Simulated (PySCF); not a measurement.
**Telling isomers of C6H9FO2 apart by NMR**

PySCF calculation with PBE0/pcSseg-1 with gauge-including orbitals and GFN2-xTB structure; relativity neglected, a single conformation, rapidly exchanging positions averaged, in vacuum.

Chemical shifts δ = σref − σ; TMS for $^{1}$H, $^{13}$C, all at this level. Splittings of carbon signals by F and P are missing where no couplings were computed. Where no couplings were computed, multiplicities follow the n + 1 count of equivalent neighbours, and m marks all less simple cases (inequivalent or close neighbours, rings, F or P nearby). Shifts are as computed. Against solution values, carbons near 30 ppm lie about +3 ppm off and those near 130 ppm about +5 ppm. Of 1211 compounds with measured shifts, 218 miss one by over three times the rms of a fit or turn the order of signals round; such compounds aren't used in these exercises.

(1) Tabulate the signals of `COC(C(=O)F)=C(C)C`, `CO[C@@H]1C[C@@H]2O[C@]2(F)C1`, `CO[C@@H]1C[C@]1(C)C(=O)F` and their relative energies.

(2) What is the quickest way to tell CO[C@@H]1C[C@@H]2O[C@]2(F)C1 from CO[C@@H]1C[C@]1(C)C(=O)F?

(3) What is the quickest way to tell COC(C(=O)F)=C(C)C from CO[C@@H]1C[C@@H]2O[C@]2(F)C1?

(4) What is the quickest way to tell COC(C(=O)F)=C(C)C from CO[C@@H]1C[C@]1(C)C(=O)F?

Answers

(1) 
| SMILES | carbon types | δC | δH | E rel. (kcal/mol) |
| --- | --- | --- | --- | --- |
| COC(C(=O)F)=C(C)C | 3×C 3×CH3 | 165.2, 163.3, 144.9, 60.9, 24.9, 24.5 | 3.75 (s, 3H), 2.37 (s, 3H), 2.26 (s, 3H) | 0.0 |
| CO[C@@H]1C[C@@H]2O[C@]2(F)C1 | 1×C 2×CH 2×CH2 1×CH3 | 103.1, 84.1, 59.9, 59.0, 39.7, 35.3 | 3.83 (m, 1H), 3.34 (s, 3H), 3.27 (m, 1H), 2.44 (m, 1H), 2.04 (m, 1H), 2.03 (m, 1H), 1.91 (m, 1H) | 19.9 |
| CO[C@@H]1C[C@]1(C)C(=O)F | 2×C 1×CH 1×CH2 2×CH3 | 174.5, 74.4, 61.2, 25.9, 25.7, 20.9 | 3.52 (s, 3H), 3.26 (m, 1H), 2.02 (m, 1H), 1.29 (s, 3H), 1.00 (m, 1H) | 4.9 |

Energies are electronic energies at PBE0/pcSseg-1 on these geometries, without zero-point or thermal terms, each for the one conformer computed, which needn't be the lowest.

(2) Both give the same number of carbon signals, but DEPT or the intensities differ. The first has an epoxide ring carbon (C) at 103.1 ppm, the second a carbonyl carbon (C) at 174.5 ppm.

(3) Both give the same number of carbon signals, but DEPT or the intensities differ. The first has a β carbon of a C=C–C=O unit (C) at 165.2 ppm, the second an sp3 CH bonded to O at 84.1 ppm. Their most deshielded carbons lie at 165.2 and 103.1 ppm.

(4) Both give the same number of carbon signals, but DEPT or the intensities differ. The first has an alkene carbon bearing oxygen (C) at 144.9 ppm, the second a three-membered-ring carbon (CH) at 74.4 ppm. Their most deshielded carbons lie at 165.2 and 174.5 ppm.

Time and hardware: 3 timed runs behind this (PBE0/pcSseg-1 NMR shielding; inputs of 18 atoms) took 33 to 47 s of wall time each, on one thread (processor not recorded).
